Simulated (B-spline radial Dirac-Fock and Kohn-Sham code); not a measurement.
# X-ray lines that fill the 2p3/2 vacancy in Fr³⁺

System: the Fr³⁺ ion, 1s2 2s2 2p6 3s2 3p6 3d10 4s2 4p6 4d10 4f14 5s2 5p6 5d10 6s2 6p4.

Input of the calculation (task.json; shells as n, l, electrons):

```json
{"items": [{
  "Z": 87,
  "q": 3,
  "cfg": [[1, 0, 2], [2, 0, 2], [2, 1, 6], [3, 0, 2], [3, 1, 6], [3, 2, 10], [4, 0, 2], [4, 1, 6], [4, 2, 10], [4, 3, 14], [5, 0, 2], [5, 1, 6], [5, 2, 10], [6, 0, 2], [6, 1, 4]],
  "A": 223,
  "rrms": 5.6951,
  "do": ["binding", "quiet", "decay"],
  "holes": ["K", "L1", "L2", "L3", "M1", "M2", "M3", "M4", "M5", "N1", "N2", "N3", "N4", "N5", "N6", "N7"]
}]}
```

Run with: `python xray_run.py task.json out`

The computed values come from a radial B-spline solver: independent-particle radiative and Coulomb Auger rates from relativistic LDA hole-state orbitals, with Dirac-Fock energies.

```csv
line,multipole,energy (eV),rate (s⁻¹),share (%)
Lℓ (L3-M1),E1,10370.8,1.77e+14,4.24
L3-M2,E2,10703.2,2.19e+12,0.0524
L3-M3,E2,11361.9,1.98e+12,0.0474
Lα2 (L3-M4),E1,11893.5,3.25e+14,7.80
Lα1 (L3-M5),E1,12028.7,2.86e+15,68.6
Lβ6 (L3-N1),E1,13868.8,4.48e+13,1.07
Lβ15 (L3-N4),E1,14422.2,6.26e+13,1.50
Lβ2 (L3-N5),E1,14453.5,5.70e+14,13.7
L3-N7,E2,14774.2,3.66e+12,0.0879
Lβ7 (L3-O1),E1,14789.0,1.07e+13,0.258
L3-O4,E1,14965.0,1.04e+13,0.251
Lβ5 (L3-O5),E1,14970.1,9.48e+13,2.28
L3-P1,E1,15001.2,2.12e+12,0.0509
```

The listed lines hold 100.0 % of the radiative rate. The radiative width is 2.74 eV in the length form and 2.78 eV in the velocity form; the two differ because the transition energies are not eigenvalue differences of the potential that gave the orbitals.
